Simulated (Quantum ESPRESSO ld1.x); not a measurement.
No III, configuration [Rn] 5f14. Calculated with ld1.x of Quantum ESPRESSO 7.5: scalar-relativistic Kohn-Sham, exchange-only LDA, spin-polarised, spherical densities, point nucleus.

Normalised radial functions P(r) = r R(r), r in bohr:

```
   r/bohr * 5f (the largest magnitude, 1.06, reaches the edge; | marks zero)
0.0005774                             *
0.0007888                             *
 0.001078                             *
 0.001484                             *
 0.002027                             *
 0.002792                             *
 0.003814                             *
 0.005211                             *
 0.007176                             *
 0.009804                             *
  0.01339                             *
  0.01844                             *
   0.0252                             *
  0.03442                             *
  0.04741                             |*
  0.06477                             |  *
  0.08919                             |     *
   0.1218                             |         *
   0.1665                             |             *
   0.2292                             |            *
   0.3132                             |     *
   0.4279                    *        |
   0.5892      *                      |
    0.805  *                          |
      1.1      *                      |
    1.514              *              |
    2.069                     *       |
    2.849                          *  |
    3.892                            *|
    5.318                             *
    7.323                             *
       10                             *
```

5f: eigenvalue -19.569 eV, 1 radial node at r = 0.356 bohr, <r> = 1.05 bohr, 90 % of the charge inside 1.70 bohr.

Cost: the run behind this needed 1.5 s (wall time) on one thread (processor not recorded).
